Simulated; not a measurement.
`C=CC[SiH2]F` + `[F][AlH][NH][SiH3]` → `F[SiH2][AlH][NH][SiH3]` + `C=CCF`  (formal exchange of groups at the Si–C bond)

Isolated molecules relaxed with PBE0-D4/def2-TZVP; ΔE leaves out vibrations. CCSD(T)/CBS is the MP2 limit (def2-TZVPP, def2-QZVPP) plus CCSD(T) − MP2 in def2-TZVPP, frozen cores. This one scheme is used for every species. DFT in def2-TZVPP. B3LYP here is the variant with VWN-RPA as its local correlation; programs differ in this. One conformer a species, not always the lowest.

```csv
level,ΔE (eV),difference from CCSD(T)/CBS
PBE0-D4,2.78,-0.24
B3LYP-D4,2.87,-0.15
ωB97M-V,2.98,-0.04
PBE,2.70,-0.32
B3LYP,2.87,-0.15
MP2/def2-TZVPP,3.20,0.18
CCSD/def2-TZVPP,2.98,-0.04
CCSD(T)/def2-TZVPP,2.97,-0.05
HF/def2-QZVPP,2.96,-0.06
SCS-MP2/def2-QZVPP,3.14,0.12
CCSD(T)/CBS,3.02,0
```

Largest T1 diagnostic among the species: 0.012.

From PBE to PBE0 (25 % exact exchange), in def2-TZVPP and without D4, ΔE moves by +0.08 eV. In def2-TZVPP, CCSD(T) changes the Hartree–Fock value by +0.04 eV (the triples alone add −0.01 eV) and MP2 changes it by +0.27 eV.

CCSD(T)/CBS has its own doubt, a few kJ/mol and more with outer-core shells, so smaller differences from it don't rank the levels.

Wall-clock times of runs on species here: PBE0-D4/def2-TZVP vibrational analysis (3 runs), 81 s to 2.1 min each. They ran on 2 threads of AMD EPYC 7R13 or Arm Neoverse V1, plus one NVIDIA H100 GPU for one of the runs. Shared hosts and GPUs; development build.
